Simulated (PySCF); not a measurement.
# Structure revision by computed shifts

A compound C$_{5}$H$_{4}$FN gives the data below (simulated from a calculation) and was assigned the structure `Fc1ccccn1`.

13C{1H} NMR (computed): δ 169.2 (C), 152.8 (CH), 146.3 (CH), 129.7 (CH), 127.9 (CH).

1H NMR (300 MHz, computed): δ 8.81 (m, 1H), 8.72 (d, 1H), 7.49 (m, 1H), 7.40 (m, 1H).

Computational details: geometry from PBE0-D3(BJ)/def2-TZVP, σ from GIAO-B97-2/pcSseg-2, in PySCF 2.14 (no solvent model, one conformer, non-relativistic).

Referencing at the same level of theory: TMS for 1H (σ = 31.64 ppm), 13C (σ = 185.38 ppm).

Question: Compare with the shifts computed for the proposed structure, pairing carbons in order of shift.

Answer: Structure with atom numbers: `[F:1][c:2]1[cH:3][cH:4][cH:5][cH:6][n:7]1` (H(Xn): hydrogen on atom n).

```
atom  computed for proposal  given list  difference
  C2                  174.1       169.2        +4.9
  C6                  156.8       152.8        +4.0
  C4                  147.1       146.3        +0.8
  C5                  125.7       129.7        -4.0
  C3                  114.6       127.9       -13.3
```

The rms difference is 6.9 ppm and the largest -13.3 ppm at C3 (aromatic CH). The proposal doesn't fit.

Question: Which isomer fits?

Answer: SMILES Fc1cccnc1.

- Carbon types of the structure: 1 × C, 4 × CH, which accounts for all hydrogens.
- δC 169.2: aromatic carbon bearing fluorine; σ withdrawal by the attached heteroatom moves it downfield of the ring CH carbons.
- δC 152.8, 146.3: aromatic CH next to a ring nitrogen; the adjacent pyridine-type nitrogen withdraws density from it.
- δC 129.7, 127.9: aromatic CH; the aromatic region.
- δH 8.81, 8.72: hydrogen on an aromatic CH next to a ring nitrogen; ring current plus the neighbouring ring nitrogen.

The data come from this structure; uniqueness wasn't tested.

Splittings by 19F in the carbon and heteronuclear signals aren't shown, as no couplings were computed. Shifts are as computed. Against solution values, carbons near 30 ppm lie about +3 ppm off and those near 130 ppm about +7 ppm. Of 1211 compounds with measured shifts, 218 miss one by over three times the rms of a fit or turn the order of signals round; such compounds aren't used in these exercises. No couplings were computed; multiplicities are counted from neighbouring protons, with m where these are inequivalent, close in shift, in a saturated or five-membered ring or joined by F or P, and br s for small geminal =CH2 splittings.

Of two timed runs behind this (B97-2/pcSseg-2 NMR shielding; inputs of 11 atoms), the shorter took 29 s of wall time and the longer 96 s, on 1 to 2 threads of Arm Neoverse V2 or Intel Xeon at 2.5 GHz. The hosts were shared with other jobs.
